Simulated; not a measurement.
`[CH3][Al]([Cl])[I]` + H₂ → `[CH3][AlH][Cl]` + HI  (hydrogenolysis of the Al–I bond)

Calculated with an electronic-structure code (gas phase, PBE0-D4/def2-TZVP geometries, no zero-point term in ΔE). CCSD(T)/CBS is the MP2 limit (def2-TZVPP, def2-QZVPP) plus CCSD(T) − MP2 in def2-TZVPP, frozen cores. This one scheme is used for every species. DFT in def2-TZVPP. HSE06 is defined as in plane-wave codes. def2 core potentials past Kr. For I outer-core shells are correlated without core-valence functions, which leaves a few kJ/mol of doubt a bond.

CCSD(T)/CBS gives +142.5 kJ/mol.

(1) Another level gave +129.6 kJ/mol. Which?
A. HSE06/def2-TZVPP
B. HF/def2-TZVPP
C. CCSD/def2-TZVPP
D. r2SCAN0/def2-TZVPP

Largest T1 diagnostic among the species: 0.009.

Answers

(1) C. CCSD/def2-TZVPP 129.6, HF/def2-TZVPP 123.5, r2SCAN0 140.8, HSE06 133.8 kJ/mol.

Leaving LDA and LC-ωPBE aside and taking each functional with its dispersion term where it has one, the values, not all of them listed here, spread over 23.5 kJ/mol, from B97M-V to r2SCAN0-D4. At CCSD(T), def2-SVP lies −18.0 kJ/mol from the extrapolated value and def2-TZVPP −8.6 kJ/mol. From BLYP to BHLYP (50 % exact exchange), in def2-TZVPP and without D4, ΔE moves by +5.0 kJ/mol.

CCSD(T)/CBS has its own doubt, a few kJ/mol and more with outer-core shells, so smaller differences from it don't rank the levels.

Wall times of runs on species here (2 to 7 atoms): CCSD(T)/def2-SVP single point (4 runs), 0.1 to 7 s each; r2SCAN0-D4/def2-TZVPP single point (4 runs), 0.15 to 7 s each; PBE0-D4/def2-TZVP relaxation (4 runs), 0.15 to 23 s each; PBE0-D4/def2-TZVP vibrational analysis (4 runs), 0.15 s to 2.1 min each. They ran on 2 threads (processor not recorded). The program was a development build.
